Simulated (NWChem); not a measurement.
System: AlH₂SClF₂; SMILES of its parts S.[Al]([Cl])([F])[F]

The following NWChem deck was run.

```
start job
memory heap 200 mb stack 900 mb global 1100 mb
geometry units angstroms noautoz
  Al     0.604294     0.266181    -0.013159
  F      1.423875     0.089022    -1.442657
  F      1.427962    -0.118641     1.375399
  Cl    -0.892808     1.755272     0.128334
  S     -0.830504    -1.780090    -0.192915
  H      0.123030    -2.706723     0.043727
  H     -1.304638    -1.811989     1.070227
end
basis spherical
  * library 6-31g*
end
dft
  xc xpbe96 cpbe96
  iterations 150
  mulliken
end
task dft energy
```

Parts of the log:

```
             Northwest Computational Chemistry Package (NWChem) 7.3.0
             --------------------------------------------------------

 C1  symmetry detected

                             Geometry "geometry" -> ""
                             -------------------------

 Output coordinates in angstroms (scale by  1.889725989 to convert to a.u.)

  No.       Tag          Charge          X              Y              Z
 ---- ---------------- ---------- -------------- -------------- --------------
    1 Al                  13.0000     0.55413559     0.24723663    -0.00856862
    2 F                    9.0000     1.40654907    -0.06673926    -1.39470471
    3 F                    9.0000     1.32562108    -0.05359582     1.42980554
    4 Cl                  17.0000    -0.89532395     1.78912696    -0.02775076
    5 S                   16.0000    -0.94321866    -1.76073451    -0.07310298
    6 H                    1.0000    -0.02834170    -2.69554140     0.26306879
    7 H                    1.0000    -1.45294670    -1.67892532     1.17382640

 Effective nuclear repulsion energy (a.u.)     354.3726028958

  pbe96 is a nonlocal functional; adding pw91lda local functional.

                                 NWChem DFT Module
                                 -----------------

 Summary of "ao basis" -> "ao basis" (spherical)
 ------------------------------------------------------------------------------
       Tag                 Description            Shells   Functions and Types
 ---------------- ------------------------------  ------  ---------------------
 Al                          6-31g*                  8       18   4s3p1d
 F                           6-31g*                  6       14   3s2p1d
 Cl                          6-31g*                  8       18   4s3p1d
 S                           6-31g*                  8       18   4s3p1d
 H                           6-31g*                  2        2   2s

            General Information
            -------------------
          SCF calculation type: DFT
          Wavefunction type:  closed shell.
          No. of atoms     :     7
          No. of electrons :    66
           Alpha electrons :    33
            Beta electrons :    33
          Charge           :     0
          Spin multiplicity:     1
          Use of symmetry is: off; symmetry adaption is: off
          Maximum number of iterations: 150
          AO basis - number of functions:    86
                     number of shells:    40
          Convergence on energy requested:  1.00D-06
          Convergence on density requested:  1.00D-05
          Convergence on gradient requested:  5.00D-04

              XC Information
              --------------
          PerdewBurkeErnzerhof Exchange Functional  1.000
            Perdew 1991 LDA Correlation Functional  1.000 local
           PerdewBurkeErnz. Correlation Functional  1.000 non-local

             Grid Information
             ----------------
          Grid used for XC integration:  medium
          Radial quadrature: Mura-Knowles
          Angular quadrature: Lebedev.
          Tag              B.-S. Rad. Rad. Pts. Rad. Cut. Ang. Pts.
          ---              ---------- --------- --------- ---------
          Al                  1.25       88           9.0       590
          F                   0.50       49          10.0       434
          Cl                  1.00       88          11.0       590
          S                   1.00       88          10.0       590
          H                   0.35       45          11.0       434
          Grid pruning is: on
          Number of quadrature shells:   452
          Spatial weights used:  Erf1

      Superposition of Atomic Density Guess
      -------------------------------------

 Sum of atomic energies:       -1298.50604350

      Non-variational initial energy
      ------------------------------

 Total energy =   -1299.150585
 1-e energy   =   -2506.915988
 2-e energy   =     853.392800
 HOMO         =      -0.374167
 LUMO         =       0.000244

     ---------------------------------------------
      Total Density - Mulliken Population Analysis
     ---------------------------------------------

    Atom       Charge   Shell Charges
 -----------   ------   -------------------------------------------------------
    1 Al  13    11.43   2.00  2.00  5.97  0.52  0.56  0.07  0.09  0.21
    2 F    9     9.72   2.00  0.95  3.52  1.02  2.23  0.01
    3 F    9     9.72   2.00  0.95  3.52  1.02  2.22  0.01
    4 Cl  17    17.47   2.00  2.00  5.98  1.38  3.74  0.56  1.80  0.01
    5 S   16    16.25   2.00  2.00  5.98  1.29  2.97  0.55  1.43  0.04
    6 H    1     0.71   0.39  0.32
    7 H    1     0.71   0.39  0.32

   convergence    iter        energy       DeltaE   RMS-Dens  Diis-err
 ---------------- ----- ----------------- --------- --------- ---------
 d= 0,ls=0.0,diis     1  -1301.0340346527 -1.66D+03  2.77D-02  1.27D+00
 d= 0,ls=0.0,diis     2  -1300.6759716767  3.58D-01  1.72D-02  5.62D+00
 d= 0,ls=0.0,diis     3  -1301.1751770629 -4.99D-01  3.29D-03  4.82D-02
 d= 0,ls=0.0,diis     4  -1301.1783002895 -3.12D-03  1.58D-03  1.95D-02
 d= 0,ls=0.0,diis     5  -1301.1809780669 -2.68D-03  3.08D-04  1.33D-03
  Resetting Diis
 d= 0,ls=0.0,diis     6  -1301.1811112125 -1.33D-04  1.09D-04  1.54D-04
 d= 0,ls=0.0,diis     7  -1301.1811252503 -1.40D-05  6.65D-05  9.21D-06
 d= 0,ls=0.0,diis     8  -1301.1811237756  1.47D-06  4.02D-05  2.38D-05
 d= 0,ls=0.0,diis     9  -1301.1811263977 -2.62D-06  6.22D-06  6.50D-07
 d= 0,ls=0.0,diis    10  -1301.1811264627 -6.50D-08  1.66D-06  2.13D-08

         Total DFT energy =    -1301.181126462676
      One electron energy =    -2510.311283897167
           Coulomb energy =      948.494772254648
    Exchange-Corr. energy =      -93.737217715950
 Nuclear repulsion energy =      354.372602895792

 Numeric. integr. density =       65.999996702138

                       DFT Final Molecular Orbital Analysis
                       ------------------------------------

 Vector   31  Occ=2.000000D+00  E=-3.035639D-01
              MO Center= -1.0D-02, -4.9D-01,  1.3D-01, r^2= 4.8D+00
   Bfn.  Coefficient  Atom+Function         Bfn.  Coefficient  Atom+Function
  ----- ------------  ---------------      ----- ------------  ---------------
    71      0.336075  5 S  px                72      0.321406  5 S  py
    36      0.309142  3 F  py                53     -0.247147  4 Cl px
    22      0.243800  2 F  py                40      0.219115  3 F  py
    76      0.199606  5 S  py                26      0.171569  2 F  py
    75      0.168609  5 S  px                54      0.157536  4 Cl py

 Vector   32  Occ=2.000000D+00  E=-2.782360D-01
              MO Center= -8.3D-01,  1.6D+00, -2.8D-02, r^2= 1.9D+00
   Bfn.  Coefficient  Atom+Function         Bfn.  Coefficient  Atom+Function
  ----- ------------  ---------------      ----- ------------  ---------------
    53      0.486683  4 Cl px                54      0.487319  4 Cl py
    58      0.273878  4 Cl py                57      0.272140  4 Cl px
    49     -0.192047  4 Cl px                50     -0.192526  4 Cl py
    72      0.136762  5 S  py                75      0.096654  5 S  px
    71      0.085545  5 S  px                84     -0.074440  6 H  s

 Vector   33  Occ=2.000000D+00  E=-2.731306D-01
              MO Center= -6.5D-01,  1.6D+00, -1.6D-02, r^2= 2.1D+00
   Bfn.  Coefficient  Atom+Function         Bfn.  Coefficient  Atom+Function
  ----- ------------  ---------------      ----- ------------  ---------------
    55      0.683701  4 Cl pz                59      0.375441  4 Cl pz
    51     -0.269054  4 Cl pz                35      0.112414  3 F  px
    21     -0.109384  2 F  px                36     -0.101512  3 F  py
    22      0.087413  2 F  py                39      0.081502  3 F  px
    25     -0.078189  2 F  px                40     -0.075853  3 F  py

 Vector   34  Occ=0.000000D+00  E=-7.043248D-02
              MO Center= -8.7D-01, -1.8D+00,  1.3D-01, r^2= 2.7D+00
   Bfn.  Coefficient  Atom+Function         Bfn.  Coefficient  Atom+Function
  ----- ------------  ---------------      ----- ------------  ---------------
    86     -0.900783  7 H  s                 84      0.880782  6 H  s
    75     -0.645254  5 S  px                76      0.469378  5 S  py
    77      0.418882  5 S  pz                71     -0.372964  5 S  px
    72      0.261168  5 S  py                73      0.242818  5 S  pz
    85     -0.220627  7 H  s                 83      0.217482  6 H  s

 Vector   35  Occ=0.000000D+00  E=-4.368880D-02
              MO Center= -6.3D-01, -1.7D+00,  3.3D-01, r^2= 4.2D+00
   Bfn.  Coefficient  Atom+Function         Bfn.  Coefficient  Atom+Function
  ----- ------------  ---------------      ----- ------------  ---------------
    74      1.229506  5 S  s                 84     -1.011113  6 H  s
    86     -0.962371  7 H  s                 10     -0.780630  1 Al s
    77      0.660073  5 S  pz                70      0.403911  5 S  s
    73      0.349801  5 S  pz                75      0.307369  5 S  px
    12      0.244937  1 Al py                11      0.205413  1 Al px

 Vector   36  Occ=0.000000D+00  E=-1.758016D-02
              MO Center=  2.9D-01,  6.9D-02,  7.1D-02, r^2= 5.2D+00
   Bfn.  Coefficient  Atom+Function         Bfn.  Coefficient  Atom+Function
  ----- ------------  ---------------      ----- ------------  ---------------
    10      0.923716  1 Al s                  6      0.508218  1 Al s
    86     -0.411051  7 H  s                 76     -0.393109  5 S  py
    84     -0.373286  6 H  s                 74      0.359990  5 S  s
    77      0.308578  5 S  pz                56     -0.290544  4 Cl s
    38     -0.248577  3 F  s                 57     -0.233634  4 Cl px

     ---------------------------------------------
      Total Density - Mulliken Population Analysis
     ---------------------------------------------

    Atom       Charge   Shell Charges
 -----------   ------   -------------------------------------------------------
    1 Al  13    12.14   2.00  1.99  5.96  0.62  1.00 -0.04  0.22  0.37
    2 F    9     9.40   2.00  0.92  3.30  1.04  2.13  0.01
    3 F    9     9.40   2.00  0.92  3.30  1.04  2.14  0.01
    4 Cl  17    17.28   2.00  2.00  5.97  1.40  3.63  0.54  1.73  0.01
    5 S   16    16.17   2.00  2.00  5.97  1.38  3.13  0.52  1.12  0.06
    6 H    1     0.81   0.49  0.31
    7 H    1     0.80   0.49  0.31

     -------------------------------------------
      Total Density - Lowdin Population Analysis
     -------------------------------------------

    Atom       Charge   Shell Charges
 -----------   ------   -------------------------------------------------------
    1 Al  13    12.76   2.00  1.96  5.88  0.46  1.07  0.20  0.51  0.68
    2 F    9     9.22   1.99  0.92  3.17  0.84  2.29  0.01
    3 F    9     9.23   1.99  0.92  3.17  0.84  2.29  0.01
    4 Cl  17    17.16   2.00  1.99  5.91  1.16  3.36  0.64  2.08  0.01
    5 S   16    15.96   2.00  1.99  5.90  1.11  2.80  0.55  1.55  0.06
    6 H    1     0.84   0.47  0.37
    7 H    1     0.84   0.47  0.37

     Multipole analysis of the density
     ---------------------------------

     L   x y z        total         alpha         beta         nuclear
     -   - - -        -----         -----         ----         -------
     0   0 0 0     -0.000000    -33.000000    -33.000000     66.000000

     1   1 0 0     -0.759354     -0.379677     -0.379677      0.000000
     1   0 1 0     -1.770170     -0.885085     -0.885085      0.000000
     1   0 0 1      0.475375      0.237688      0.237688      0.000000

     2   2 0 0    -37.292297   -139.323928   -139.323928    241.355559
     2   1 1 0      2.743099     -2.473136     -2.473136      7.689372
     2   1 0 1     -1.651991      0.684810      0.684810     -3.021611
     2   0 2 0    -31.263340   -220.905136   -220.905136    410.546933
     2   0 1 1     -2.000753      1.399334      1.399334     -4.799421
     2   0 0 2    -38.287090    -86.016243    -86.016243    133.745395
```

Level: PBE/6-31G* (spherical d). Structure relaxed at the B3LYP/6-31G* (spherical d) level.
